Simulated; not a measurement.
Abridged output of a molecular run:

```
Functional definition: HF
1318 factors; integrals over basis functions are off by at most 1.5e-3 eV
mean field evaluation 1: about -75751.4598 eV, gradient 5.4e1 eV
mean field evaluation 2: about -75751.5465 eV, gradient 5.4e1 eV
mean field evaluation 4: about -75757.2064 eV, gradient 2.5e0 eV
mean field evaluation 8: about -75757.2628 eV, gradient 2.3e-1 eV
mean field -75757.26317072 eV, -2784.0280714067 hartree, gradient 1.5e-6 eV, S^2 0.000000; 0 other end points of the search recorded, 0 dependent functions left out
13 core orbitals not correlated: weight in the atoms' cores, before any rotation towards them, 1.000 or more for the frozen orbitals, at most 0.000 for the correlated occupied ones
reference -75757.26317072 eV, -2784.0280714067 hartree; 28, 28 occupied and 93, 93 virtual orbitals, 1318 factors
second order -32.37744518 eV of doubles, -0.00000000 eV of singles
cycle   1  -31.63136426 eV  change    7.5e-1 eV  update   1.8e-1
cycle   2  -32.47716265 eV  change   -8.5e-1 eV  update   7.5e-2
cycle   3  -32.71402757 eV  change   -2.4e-1 eV  update   3.2e-2
cycle   4  -32.70603655 eV  change    8.0e-3 eV  update   8.0e-3
cycle   5  -32.69439354 eV  change    1.2e-2 eV  update   2.8e-3
cycle   6  -32.69511030 eV  change   -7.2e-4 eV  update   1.0e-3
cycle   7  -32.69518665 eV  change   -7.6e-5 eV  update   3.9e-4
cycle   8  -32.69495188 eV  change    2.3e-4 eV  update   1.8e-4
cycle   9  -32.69502898 eV  change   -7.7e-5 eV  update   6.2e-5
cycle  10  -32.69507905 eV  change   -5.0e-5 eV  update   2.5e-5
perturbative correction -0.90357386 eV, -0.0332057270 hartree
Total energy: -75790.86182364 eV, -2785.2627991274 hartree
```

Its atoms:

```xyz
9

C     0.0147    0.5686    1.4790
Se   -1.5938    0.5856    0.3324
Zr   -0.1249   -0.5175   -1.4295
F     1.3500    0.6243   -1.7809
F    -1.1403   -0.8330   -2.9935
F     0.5611   -2.1354   -0.7120
H     0.2566    1.5972    1.7339
H    -0.2153   -0.0104    2.3698
H     0.8919    0.1206    1.0007
```

Q: Which basis set was used?
A. def2-SVP
B. def2-TZVPPD
C. cc-pV(Q+d)Z
D. def2-SVPD

A: A. It gives 134 functions.

Q: Write the keys of the input that set method, charge and spin (a neutral closed shell needs none for the last two).

A: 
```yaml
correlation: {method: ccsd_t}
```

Wall time of a run on this molecule (9 atoms): CCSD(T)/def2-SVP single point, 47 s. It ran on 4 threads of Arm Neoverse V1. The host was shared, and the program was a development build.
